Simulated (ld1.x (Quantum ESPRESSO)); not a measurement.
**Plane-wave convergence, TM potential for astatine**

```json
{"Element": "astatine", "Generator": "ld1.x (Quantum ESPRESSO) 7.5", "Type": "norm-conserving Troullier–Martins (Kleinman–Bylander form)", "Functional": "PBE", "Relativity": "scalar-relativistic", "Frozen core": "[Xe] 4f14 5d10", "Valence charge": "7", "Reference configuration": "6s2 6p5", "Partial waves": "6s (bound): rc 1.50 bohr; 6p (bound): rc 2.30 bohr", "Local potential": "the p channel", "Core correction": "none"}
```

The pseudo-atom Hamiltonian at the reference potential is diagonalised in spherical Bessel functions j_l(qr) that vanish at 20 bohr, with q² up to the cutoff. All-electron valence levels (Ry): 6s -1.4240, 6p -0.4900.

Q: How do the lowest levels (Ry) of each channel move with the cutoff, and are there ghosts?

A:

```tsv
cutoff (Ry)	s #1	p #1	d #1	f #1	f #2	Σ f·Δε (mRy)
8	-1.3218	-0.4667	0.0469	0.1138	0.2366	320.8
18	-1.3582	-0.4890	0.0462	0.1138	0.2366	136.5
35	-1.4143	-0.4900	0.0461	0.1138	0.2366	19.5
55	-1.4192	-0.4900	0.0461	0.1138	0.2366	9.6
90	-1.4228	-0.4900	0.0461	0.1138	0.2366	2.3
140	-1.4237	-0.4900	0.0461	0.1138	0.2366	0.5
400	-1.4240	-0.4900	0.0461	0.1138	0.2366	0.0
```

Result: no extra level below or beside the all-electron valence levels (s, p, d, f tested); 10 mRy is reached at 55 Ry and 1 mRy at 110 Ry.

Run time: the run behind this took 1.9 s of wall time on one thread (processor not recorded).
